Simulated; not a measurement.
```yaml
crystal:
  periodic: [false, false, false]
  atoms:
    - {symbol: C, position_ang: [-1.035943, -2.192189, -1.180242]}
    - {symbol: C, position_ang: [-1.796798, -1.233822, -0.263581]}
    - {symbol: C, position_ang: [-0.828667, -0.169273, 0.258921]}
    - {symbol: C, position_ang: [-0.046990, -0.598634, 1.495135]}
    - {symbol: C, position_ang: [1.389525, -0.110606, 1.556664]}
    - {symbol: F, position_ang: [1.909387, -0.540888, 2.772307]}
    - {symbol: F, position_ang: [1.428344, 1.261815, 1.599724]}
    - {symbol: C, position_ang: [2.287660, -0.564511, 0.449871]}
    - {symbol: C, position_ang: [2.637778, 0.237532, -0.730051]}
    - {symbol: F, position_ang: [2.155527, -1.907464, 0.241561]}
    - {symbol: F, position_ang: [0.289887, 0.537880, -2.212912]}
    - {symbol: S, position_ang: [-1.688089, 1.440394, 0.539706]}
    - {symbol: C, position_ang: [-0.657121, 2.580154, -0.383871]}
    - {symbol: O, position_ang: [-1.662466, 1.789341, 1.979731]}
    - {symbol: O, position_ang: [-3.000580, 1.410854, -0.147019]}
    - {symbol: H, position_ang: [-0.557864, -1.584826, -1.969804]}
    - {symbol: H, position_ang: [-0.234268, -2.726495, -0.642177]}
    - {symbol: H, position_ang: [-1.705629, -2.944454, -1.630845]}
    - {symbol: H, position_ang: [-2.296692, -1.760324, 0.573585]}
    - {symbol: H, position_ang: [-2.587456, -0.727598, -0.837645]}
    - {symbol: H, position_ang: [-0.191962, 0.088693, -0.635916]}
    - {symbol: H, position_ang: [-0.547019, -0.257764, 2.418095]}
    - {symbol: H, position_ang: [0.010976, -1.698840, 1.522703]}
    - {symbol: H, position_ang: [1.732400, 0.363278, -1.426981]}
    - {symbol: H, position_ang: [3.455100, -0.250057, -1.287712]}
    - {symbol: H, position_ang: [2.962662, 1.241241, -0.415849]}
    - {symbol: H, position_ang: [0.210976, 2.832987, 0.238190]}
    - {symbol: H, position_ang: [-0.343356, 2.025789, -1.303329]}
    - {symbol: H, position_ang: [-1.289318, 3.457808, -0.578259]}
basis:
  gaussian: {orbitals: def2-TZVP, initial_orbitals: start.molden}
total_charge: -1
magnetization: {spin_polarized: true, initial_magnetization: 1}
hamiltonian: {xc: pbe0, dispersion: d4}
scf: {omitted_lower_state_checks: [starts]}
output: {orbitals: {seedname: orbitals}}
```

The file start.molden holds the orbitals of an earlier run on this structure, at another level or in another basis.

```sh
$ dft run in.yaml --threads 4 --pin off --events-out ev --progress --plain --max-ram 6963MiB
```

Does this run fit into the memory that it is given?

No. It has 555 basis functions, and the program plans for 10 GiB where 7 GiB are given.

The PBE0-D4/def2-TZVP single point behind this (29 atoms in its input) lasted 20 s of wall time on 4 threads of Arm Neoverse V2. The host was shared with other jobs. The program was a development build.
